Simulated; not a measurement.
Sg VII, 100 electrons, occupied as [Hg] 5f14 6p(1/2: 2, 3/2: 3) 6d(3/2: 1, 5/2: 0) (not the ground configuration).

Method: Dirac Kohn-Sham, BLYP, spin-unpolarised, spherical densities, finite nucleus; Fermi nuclear charge, rms radius 5.97 fm (estimated from 0.836 A^(1/3) + 0.57 fm); computed with a radial shooting solver on a logarithmic mesh with Libxc functionals.

Energy parts (eV):
| part | energy |
|---|---|
| total | -1108562.06 |
| kinetic | 1495346.40 |
| electron-nucleus | -2982404.17 |
| Hartree | 395587.48 |
| exchange-correlation | -17091.77 |

Orbitals (lengths in bohr, moments of r in powers of bohr):
orbital,occ.,eigenvalue (eV),<1/r>,<r>
1s1/2,2,-165200.8,162.6,0.01088
2s1/2,2,-32746.58,42.72,0.04470
2p1/2,2,-31817.18,42.99,0.03522
2p3/2,4,-23844.63,26.92,0.04757
3s1/2,2,-8680.570,15.19,0.1176
3p1/2,2,-8235.566,15.16,0.1092
3p3/2,4,-6332.484,10.88,0.1313
3d3/2,4,-5634.297,10.79,0.1122
3d5/2,6,-5287.337,10.07,0.1184
4s1/2,2,-2445.191,6.496,0.2528
4p1/2,2,-2232.208,6.404,0.2488
4p3/2,4,-1702.317,4.943,0.2898
4d3/2,4,-1368.647,4.774,0.2820
4d5/2,6,-1278.328,4.522,0.2933
4f5/2,6,-838.9521,4.298,0.2738
4f7/2,8,-813.0349,4.203,0.2791
5s1/2,2,-646.4087,2.980,0.5065
5p1/2,2,-554.6218,2.873,0.5179
5p3/2,4,-409.9991,2.305,0.6017
5d3/2,4,-276.0006,2.092,0.6466
5d5/2,6,-254.9776,1.988,0.6735
6s1/2,2,-160.2258,1.282,1.071
6p1/2,2,-129.8688,1.172,1.157
6p3/2,3,-102.7958,0.9471,1.371
5f5/2,6,-102.1927,1.557,0.8391
5f7/2,8,-98.4105,1.516,0.8600
6d3/2,1,-67.0342,0.7470,1.702
6d5/2,0,-64.3905,0.7142,1.772

The highest occupied level is 6d3/2 at -67.034 eV. The electron density at the nucleus is 2.053e+07 e/bohr^3. Summed over all electrons, <r^2> = 37.98 bohr^2, which gives a Langevin (diamagnetic) susceptibility term of -30.1 x 10^-6 cm^3/mol. The density falls to 0.001 e/bohr^3 at r = 2.98 bohr.

Run time: the run behind this needed 0.27 s (wall time) on one thread (processor not recorded).
